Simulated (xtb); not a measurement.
xtb input:

```bash
xtb mol.xyz --gfn 1 --sp --chrg 0 --uhf 0
```
mol.xyz:
```
3

Si    -0.87920555    -0.78195471     1.06171613
H     -1.89911641    -1.21899959     0.01694135
Br     0.40594269     0.34761045    -0.42517049
```

What final total energy does it print?

-6.24653 Eh (GFN1-xTB).
